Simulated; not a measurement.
Relaxation of a periodic cell of 33 atoms, C$_{32}$Se (surface graphene monolayer, adsorbate Se), to a largest force component of 0.08 eV/Å in at most 25 steps.

The calculation used an electronic-structure code, DFT PBE, scalar-relativistic, plane waves, PAW. Settings: accuracy low, cutoff 420 eV, k mesh 1x1x1, fermi-dirac smearing 0.05 eV, no spin polarisation.

```xyz
33
Lattice="9.8640 0.0000 0.0000 -4.9320 8.5425 0.0000 0.0000 0.0000 13.0000" Properties=species:S:1:pos:R:3
C 0.000 0.000 1.000
C 1.233 0.712 1.000
C -1.233 2.136 1.000
C 0.000 2.847 1.000
C -2.466 4.271 1.000
C -1.233 4.983 1.000
C -3.699 6.407 1.000
C -2.466 7.119 1.000
C 2.466 0.000 1.000
C 3.699 0.712 1.000
C 1.233 2.136 1.000
C 2.466 2.847 1.000
C 0.000 4.271 1.000
C 1.233 4.983 1.000
C -1.233 6.407 1.000
C 0.000 7.119 1.000
C 4.932 0.000 1.000
C 6.165 0.712 1.000
C 3.699 2.136 1.000
C 4.932 2.847 1.000
C 2.466 4.271 1.000
C 3.699 4.983 1.000
C 1.233 6.407 1.000
C 2.466 7.119 1.000
C 7.398 0.000 1.000
C 8.631 0.712 1.000
C 6.165 2.136 1.000
C 7.398 2.847 1.000
C 4.932 4.271 1.000
C 6.165 4.983 1.000
C 3.699 6.407 1.000
C 4.932 7.119 1.000
Se 6.268 3.700 2.550
```

Q: Where does it end, and by what steps?

A: The run converged. The threshold is loose, so the end isn't yet a minimum. Limits of this set-up: coarse k mesh, slab without dipole correction, a typed lattice constant that wasn't relaxed here, low accuracy level. After 8 steps the energy has fallen by 7.041 eV; Se33 moved furthest, 1.28 Å. The start is strongly strained (largest force component 15 eV/Å), so its close contacts needn't be bonds. Parted: C20–Se33 (2.22 → 3.48 Å), C27–Se33 (2.20 → 3.48 Å), C28–Se33 (2.10 → 2.96 Å), C29–Se33 (2.12 → 2.96 Å).

```
step  energy less start (eV)  largest force component (eV/Å)  accepted
   0                  0.0000                          14.930       yes
   1                 -3.0842                           9.221       yes
   2                 -4.9380                           4.892       yes
   3                 -5.9468                           2.178       yes
   4                 -6.4855                           1.294       yes
   5                 -6.7940                           0.796       yes
   6                 -6.9795                           0.382       yes
   7                 -7.0388                           0.139       yes
   8                 -7.0409                           0.076       yes
```

```xyz
33
Lattice="9.8640 0.0000 0.0000 -4.9320 8.5425 0.0000 0.0000 0.0000 13.0000" Properties=species:S:1:pos:R:3
C -0.016 -0.025 0.929
C 1.215 0.687 0.926
C -1.251 2.101 0.972
C -0.016 2.820 0.978
C -2.458 4.229 1.288
C -1.225 4.969 1.056
C -3.714 6.406 1.056
C -2.489 7.095 0.974
C 2.449 -0.024 0.914
C 3.681 0.685 0.895
C 1.213 2.110 0.938
C 2.447 2.820 0.923
C -0.011 4.248 0.975
C 1.220 4.956 0.929
C -1.241 6.374 0.974
C -0.011 7.091 0.914
C 4.918 -0.029 0.895
C 6.151 0.680 0.908
C 3.679 2.107 0.909
C 4.909 2.824 0.965
C 2.448 4.242 0.927
C 3.679 4.950 0.972
C 1.221 6.378 0.926
C 2.455 7.088 0.939
C 7.384 -0.031 0.923
C 8.616 0.681 0.927
C 6.157 2.104 0.965
C 7.382 2.792 1.050
C 4.893 4.229 1.050
C 6.126 4.969 1.289
C 3.684 6.378 0.979
C 4.919 7.097 0.976
Se 6.766 4.599 3.308
```

Whether the end is a true minimum wasn't checked by a vibrational analysis.

Time of the run: 33 s on 2 threads of Intel(R) Xeon(R) Platinum 8488C (Sapphire Rapids), on a shared host, peak memory 0.9 GiB.
